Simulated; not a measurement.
Consider the formal exchange of groups at a B–Zn bond: `Cl[BH][ZnH]` + `CCC(=N)N` → `N=C(N)BCl` + `C[CH2][ZnH]`.

Program: an electronic-structure code. Geometries: PBE0-D4/def2-TZVP. ΔE: electronic, gas phase. CCSD(T)/CBS adds triple-zeta CCSD(T) − MP2 to the extrapolated MP2 energy (def2 sets, frozen cores). Scalar relativity is left out up to krypton. One conformer a species, not always the lowest.

`Cl[BH][ZnH]`:

Cartesian coordinates in Å:
```
Cl -1.978 -0.782 -0.569
B -0.411 -0.010 -0.725
Zn 0.829 0.151 0.939
H -0.183 0.376 -1.835
H 1.743 0.265 2.190
```

`CCC(=N)N`:

Z-matrix (Å, degrees):
```
C
C 1 1.525
H 1 1.092 2 110.7
H 1 1.092 2 110.8 3 119.9
H 1 1.091 2 111.4 3 -119.7
C 2 1.508 1 112.6 3 59.2
H 2 1.092 1 110.2 3 -61.6
H 2 1.096 1 109.7 3 -178.8
N 6 1.372 2 114.4 1 70.2
N 6 1.274 2 126.1 1 -106.0
H 9 1.005 6 118.3 2 28.4
H 9 1.007 6 115.1 2 171.6
H 10 1.015 6 110.4 2 -0.0
```

`N=C(N)BCl`:

Z-matrix (Å, degrees):
```
C
N 1 1.367
B 1 1.574 2 114.8
N 1 1.281 2 119.9 3 -179.0
H 2 1.003 1 119.7 3 -17.3
H 2 1.007 1 117.6 3 -171.3
Cl 3 1.734 1 120.0 2 -174.4
H 3 1.194 1 122.7 2 6.4
H 4 1.017 1 109.9 2 176.9
```

`C[CH2][ZnH]`:

```xyz
9

C    -0.064   -0.431    1.053
C    -0.279   -0.340   -0.458
Zn    0.485    1.237   -1.324
H     0.998   -0.452    1.315
H    -0.514   -1.335    1.476
H    -0.503    0.420    1.581
H    -1.351   -0.359   -0.685
H     0.138   -1.226   -0.950
H     1.090    2.486   -2.009
```

```tsv
species	CCSD(T)/def2-TZVPP energy (Eh)
`Cl[BH][ZnH]`	-2263.97502
`CCC(=N)N`	-228.25753
`N=C(N)BCl`	-634.32076
`C[CH2][ZnH]`	-1857.91897
```

(1) Work out ΔE.

Largest T1 diagnostic among the species: 0.015.

Answers

(1) ΔE = (-634.32076) + (-1857.91897) − (-2263.97502) − (-228.25753) = -0.00718 Eh = -4.5 kcal/mol. CCSD(T)/CBS gives -4.5 kcal/mol.

In def2-TZVPP, CCSD(T) changes the Hartree–Fock value by −4.2 kcal/mol (the triples alone add −0.9 kcal/mol) and MP2 changes it by −5.9 kcal/mol. From PBE to PBE0 (25 % exact exchange), in def2-TZVPP and without D4, ΔE moves by +1.5 kcal/mol.

Wall times of runs on species here (5 to 13 atoms): PBE0-D4/def2-TZVPP single point (4 runs), 2 to 4.1 s each; PBE0-D4/def2-TZVP relaxation (4 runs), 11 to 38 s each; PBE0-D4/def2-TZVP vibrational analysis (3 runs), 56 s to 3.1 min each; CCSD(T)/def2-TZVPP single point (2 runs), 2.2 to 2.5 min each. They ran on 2 to 4 threads of various AMD EPYC and Arm Neoverse processors. The hosts were shared with other jobs. The program was a development build.
